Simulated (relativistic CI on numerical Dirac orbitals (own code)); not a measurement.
Sensitivity of the levels of Lv LI to α and to the nuclear radius

Computed by Dirac-Coulomb-Breit CI, separate exchange-only KLI orbitals for each configuration, derivatives by finite differences, unscaled Slater integrals, QED left out (own radial code, finite nucleus).

Configuration list (outside the closed core [Kr] 4d10 4f14): 5s2 5p4, 5s2 5p3 5d, 5s 5p5, 5s2 5p2 5d2, 5p6, 5s2 5p3 5f, 5s 5p4 5d, 5s2 5p2 5f2. Levels of other configurations are missing.

With x = (α/α₀)² − 1 an excitation energy changes as ω = ω₀ + qx; K = 2q/ω₀ is the relative enhancement. Terms are leading LS components, so labels can repeat. The field-shift factor is F = δν/δ⟨r²⟩ for the transition from the lowest level.

Lowest level 5s2 5p4 3P_2.

```
           Level  ω₀ (cm⁻¹)   q (cm⁻¹)       K  F (GHz/fm²)
    5s2 5p4 1S_0      69391       1529  0.0441         26.3
5s2 5p3 5d 3D°_2    1481641      93280   0.126          523
5s2 5p3 5d 3P°_0    1502907      93280   0.124          533
5s2 5p3 5d 3D°_1    1514068     100400   0.133          467
5s2 5p3 5d 3F°_3    1514504      95720   0.126          540
5s2 5p3 5d 3F°_4    1925445     538400   0.559          763
5s2 5p3 5d 3D°_2    1970015     555800   0.564          617
5s2 5p3 5d 3D°_3    2054714     549500   0.535          729
5s2 5p3 5d 3D°_1    2081792     551600    0.53          713
    5s2 5p4 3P_1    2724786  5.126e+06    3.76       -13700
    5s2 5p4 1D_2    2753978  5.105e+06    3.71       -13600
5s2 5p2 5d2 3F_2    2970985     214600   0.144          878
5s2 5p2 5d2 3P_0    3038818     219100   0.144          880
5s2 5p2 5d2 3F_3    3452169     670000   0.388         1060
5s2 5p2 5d2 1G_4    3477583     652900   0.375         1090
5s2 5p2 5d2 3P_2    3482141     670300   0.385         1070
5s2 5p2 5d2 3P_1    3498930     675000   0.386         1050
    5s 5p5 3P°_2    3769209  5.273e+06     2.8       -50800
 5s2 5p3 5f 3F_3    3779486     575200   0.304          861
 5s2 5p3 5f 3F_2    3805736     584900   0.307          908
 5s2 5p3 5f 3D_1    3817260     570200   0.299          916
 5s2 5p3 5f 3G_4    3833726     582500   0.304         1030
    5s 5p5 1P°_1    3869574  5.244e+06    2.71       -48800
```

At this charge energies of transitions that change n are usually good to better than 1 %, and those within a shell (Δn = 0) to a few per cent.
